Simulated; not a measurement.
A set of 12 reactions (atomization), with CCSD(T)/CBS values in kJ/mol:

```csv
reaction,ΔE
`BCC(C)N` → B• + 3 C• + 10 H• + N•,5620.1
`C#CS(=O)(=O)O` → 2 C• + 2 H• + 3 O• + S•,3192.9
`C=[C](O)[SnH2][AlH2]` → Al• + 2 C• + 7 H• + O• + Sn•,3891.0
`[I][Ge]([I])([I])[I]` → Ge• + 4 I•,1042.9
`N[Si](F)(Cl)Cl` → 2 Cl• + F• + 2 H• + N• + Si•,2592.3
`C#[C][GaH2]` → 2 C• + Ga• + 3 H•,2093.4
`O=CCS` → 2 C• + 4 H• + O• + S•,3063.6
`NB(N)N` → B• + 6 H• + 3 N•,3780.6
`CC1[SiH2]B1Cl` → B• + 2 C• + Cl• + 6 H• + Si•,3948.9
`NC(F)O[SiH3]` → C• + F• + 6 H• + N• + O• + Si•,3932.5
`FC1=N[SiH2]S1` → C• + F• + 2 H• + N• + S• + Si•,2593.5
`C[CH2][GeH]([CH2]C)[N](C)C` → 6 C• + Ge• + 17 H• + N•,9392.3
```

Computed with an electronic-structure code on PBE0-D4/def2-TZVP structures; ΔE is electronic, products minus reactants. CCSD(T)/CBS adds triple-zeta CCSD(T) − MP2 to the extrapolated MP2 energy (def2 sets, frozen cores). Small cases extrapolate CCSD(T) itself. Functionals use def2-TZVPP. B3LYP here is the variant with VWN-RPA as its local correlation; programs differ in this. Open shells (•) are unrestricted, without spin–orbit coupling. Spin–orbit coupling would lower the free atoms: a little for Al, B, C, Cl, F, O, S, Si; clearly for Ga, Ge; strongly for I, Sn. def2 core potentials past Kr. For Ga, Ge, I, Sn outer-core shells are correlated without core-valence functions, so the limit isn't a true one: a few kJ/mol of doubt a bond, and 10 to 20 or more in all where bonds break to atoms. Scalar relativity is left out up to krypton. One conformer a species, not always the lowest.

(1) Give the mean, mean absolute and largest difference (level minus CCSD(T)/CBS, kJ/mol) for: PBE-D4, B3LYP-D4, ωB97X-V, PBE, r2SCAN, PBE0, HF/def2-TZVPP, MP2/def2-TZVPP, SCS-MP2/def2-TZVPP, CCSD/def2-TZVPP, HF/def2-QZVPP, MP2/def2-QZVPP, HF/CBS(def2), MP2/CBS(def2). (Best estimate.)

The largest T1 diagnostic in the set is 0.018, for Al• (customary mark 0.045).

CCSD(T)/CBS is a level of theory with its own doubt, and the functionals carry their triple-zeta basis error, so these figures describe this set and don't rank the functionals.

## Answers

(1) Computed: 
| level | mean | mean absolute | largest |
| --- | --- | --- | --- |
| PBE-D4 | 87.3 | 87.3 | 179.1 |
| B3LYP-D4 | -9.5 | 24.5 | -69.5 |
| ωB97X-V | 8.3 | 19.9 | -49.1 |
| PBE | 62.6 | 67.7 | 159.6 |
| r2SCAN | 2.6 | 17.5 | 45.1 |
| PBE0 | -12.5 | 26.2 | -52.6 |
| HF/def2-TZVPP | -1104.8 | 1104.8 | -2422.3 |
| MP2/def2-TZVPP | -31.4 | 44.5 | -134.0 |
| SCS-MP2/def2-TZVPP | -57.7 | 57.7 | -136.8 |
| CCSD/def2-TZVPP | -174.7 | 174.7 | -308.9 |
| HF/def2-QZVPP | -1099.1 | 1099.1 | -2417.4 |
| MP2/def2-QZVPP | 32.9 | 39.8 | 138.8 |
| HF/CBS(def2) | -1098.1 | 1098.1 | -2416.4 |
| MP2/CBS(def2) | 77.2 | 77.2 | 194.8 |

Wall times of runs on species here (5 to 25 atoms): PBE-D4/def2-TZVPP single point (12 runs), 0.85 to 7 s each on 2 to 4 threads, plus one NVIDIA H100 GPU for 2 of the runs; wB97X-V/def2-TZVPP single point (12 runs), 2.5 to 24 s each on 2 to 4 threads, plus one NVIDIA H100 GPU for 2 of the runs; CCSD(T)/def2-QZVPP single point, 22 s on one NVIDIA H100 GPU, with 2 threads; PBE0-D4/def2-TZVP vibrational analysis (7 runs), 25 s to 1.9 min each on 2 to 4 threads, plus one NVIDIA H100 GPU for one of the runs. They ran on various AMD EPYC, Arm Neoverse and Intel Xeon processors (where recorded). Some hosts and some GPUs were shared, so the times are rough. The program was a development build.
